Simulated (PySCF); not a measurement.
HCl3Si, charge +1, doublet, at a GFN2-xTB geometry (a state made from the parent by changing its charge; the spin is typed, not shown lowest). Base run: CAMB3LYP/def2-SVP (PySCF).

PySCF was given this input:
```python
from pyscf import gto, scf, dft

mol = gto.M(
    atom='''
Si    0.017702   -0.010163    0.302550
Cl   -1.275265   -1.481677   -0.093886
Cl   -0.655725    1.843955   -0.018427
Cl    1.910245   -0.350367   -0.242264
H     0.104852   -0.060196    1.792097
''',
    basis='def2-svp',
    charge=1,
    spin=1,
    verbose=4,
)

mf = dft.UKS(mol)
mf.xc = 'camb3lyp'
mf.kernel()
mf.analyze()
```

Variants of this job, named by their change:

```
change                                                           ΔE vs base (eV)  <S^2>  SCF cycles        outcome
---------------------------------------------------------------  ---------------  -----  ----------  -------------
base                                                                        0.00  0.759          10      converged
charge = 1; multiplicity = 4; reference = restricted open-shell              ___  3.750          12      converged
charge = 1; multiplicity = 4                                                7.46  3.767          12      converged
charge = 2; multiplicity = 1                                                 ___  0.000          11      converged
charge = 3; multiplicity = 2                                               42.54  0.779          19      converged
charge = 2; multiplicity = 3; reference = restricted open-shell            17.88  2.000          11      converged
charge = 0; multiplicity = 1                                              -11.30  0.000           9      converged
charge = 3; multiplicity = 2; reference = restricted open-shell            42.60  0.750          11      converged
reference = restricted open-shell                                            ___  0.750          11      converged
charge = 1; multiplicity = 6                                                   -      -          50  not converged
charge = 2; multiplicity = 3                                               17.76  2.018          12      converged
```

Q: What belongs in the gaps?

A: 
- charge = 1; multiplicity = 4; reference = restricted open-shell, ΔE vs base (eV): 7.58
- charge = 2; multiplicity = 1, ΔE vs base (eV): 18.49
- reference = restricted open-shell, ΔE vs base (eV): 0.06

Open shells are given as the SCF converged; they aren't shown to be the lowest states, and a large step between rows can be another state.

All states are at the same geometry, so the differences are vertical. Another spin state of an ion may lie lower. Anions depend strongly on diffuse functions, and one that lies above the neutral species isn't bound at this level. A row whose <S^2> is well above S(S+1) is a mixture of spin states.
